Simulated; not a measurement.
Program: an electronic-structure code. Geometries: PBE0-D4/def2-TZVP. ΔE: electronic, gas phase. CBS: MP2 limit from def2 TZ/QZ plus the TZ coupled-cluster correction, frozen cores. Elements past krypton have def2 core potentials. For Sn outer-core shells are correlated without core-valence functions, which leaves a few kJ/mol of doubt a bond. One conformer a species, not always the lowest.

Consider the formal exchange of groups at the Si–H bond: `[SiH3][SnH3]` + `CCC(N)CN` → `CC[SiH2][SnH3]` + `NCCN`.

| species | HF/CBS(def2) energy (Eh) |
| --- | --- |
| `[SiH3][SnH3]` | -505.77418 |
| `CCC(N)CN` | -267.46862 |
| `CC[SiH2][SnH3]` | -583.88361 |
| `NCCN` | -189.36632 |

(1) Work out ΔE.

Largest T1 diagnostic among the species: 0.013.

Answers

(1) ΔE = (-583.88361) + (-189.36632) − (-505.77418) − (-267.46862) = -0.00713 Eh = -18.7 kJ/mol. CCSD(T)/CBS gives -19.5 kJ/mol.

Wall-clock times of runs on species here: PBE0-D4/def2-TZVP vibrational analysis (2 runs), 1.8 to 2.1 min each. They ran on 2 to 4 threads of Arm Neoverse V1 (where recorded). Some shared hosts; development build.
